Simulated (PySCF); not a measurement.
C3H10OSi2, SMILES C[SiH2][SiH2]C(C)=O. Heavy atoms are numbered as in [CH3:1][SiH2:2][SiH2:3][C:4]([CH3:5])=[O:6]. Hydrogens are named by the atom that carries them.

The structure is a stationary point at ωB97X-D3(BJ)/def2-SVP. This is a generated structure with no PubChem entry under its InChIKey; it may be hypothetical. Other conformers were not sampled.

Method: PBE/def2-TZVP in PySCF.

ESP charges are fitted to the potential on shells at 1.4 to 2.0 van der Waals radii. Atomic charges (e), one atom of each kind:

```tsv
atom	Mulliken	IAO	meta-Löwdin	Löwdin	ESP fit
C1 (CH3)	-0.47	-0.71	-0.58	-0.48	[?]
Si2 (SiH2)	0.12	0.46	0.36	0.15	[?]
Si3 (SiH2)	0.02	0.32	0.23	0.19	[?]
C4	0.13	0.17	0.20	-0.46	0.63
C5 (CH3)	-0.31	-0.48	-0.39	-0.30	[?]
O6	-0.23	-0.37	-0.36	0.16	[?]
H on C1	0.14	0.16	0.13	0.13	0.20
H on Si2	-0.01	-0.09	-0.07	-0.02	-0.11
H on Si3	-0.01	-0.09	-0.06	-0.02	-0.03
H on C5	0.13	0.17	0.14	0.14	0.16
```

Problem. Fill in the missing entries. (The exact figures need the calculation; the answer reports its results.)

Solution. 
- C1 (CH3), ESP fit: -0.74
- Si2 (SiH2), ESP fit: 0.51
- Si3 (SiH2), ESP fit: -0.11
- C5 (CH3), ESP fit: -0.60
- O6, ESP fit: -0.47

Computed Mayer and Wiberg (Löwdin basis) orders of the bonds:
| bond | Mayer | Wiberg |
|---|---|---|
| C1–Si2 | 1.00 | 1.26 |
| Si2–Si3 | 0.96 | 1.09 |
| Si3–C4 | 0.94 | 1.03 |
| C4–C5 | 0.94 | 1.32 |
| C4–O6 | 2.03 | 2.67 |
